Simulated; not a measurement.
Values are calculated unless marked as measured or tabulated.
All-electron atom: O0.75+ in [He] 2s2 2p(up 2.75, down 0.5) (fractional occupations, a model configuration).

Level of theory: scalar-relativistic Kohn-Sham, LDA (Slater exchange, Perdew-Wang correlation), spin-polarised, spherical densities, finite nucleus; Fermi nuclear charge, rms radius 2.6991 fm (a radial shooting solver on a logarithmic mesh with Libxc functionals).

Energy parts (eV):
part                     energy
total                 -2019.201
kinetic                2013.279
electron-nucleus      -4725.799
Hartree                 898.644
exchange-correlation   -205.324

Orbitals (lengths in bohr, moments of r in powers of bohr; r(max) is where P^2 peaks):
orbital  occ.  eigenvalue (eV)  r(max)     <r^4>
1s up       1        -524.7191  0.1299  0.007809
1s down     1        -522.8963  0.1297  0.007690
2s up       1         -36.6428  0.8573     3.966
2s down     1         -32.7050  0.8706     4.607
2p up    2.75         -21.8754  0.7778     5.981
2p down   0.5         -17.9359  0.8049     8.308

The highest occupied level is 2p down at -17.936 eV. The spin density at the nucleus is -0.0585 e/bohr^3 (1s -0.6519, 2s 0.5934). Summed over all electrons, <r^2> = 8.406 bohr^2, which gives a Langevin (diamagnetic) susceptibility term of -6.66 x 10^-6 cm^3/mol. The density falls to 0.001 e/bohr^3 at r = 2.95 bohr.

Cost: the calculation behind this took 0.07 s on one thread (processor not recorded).
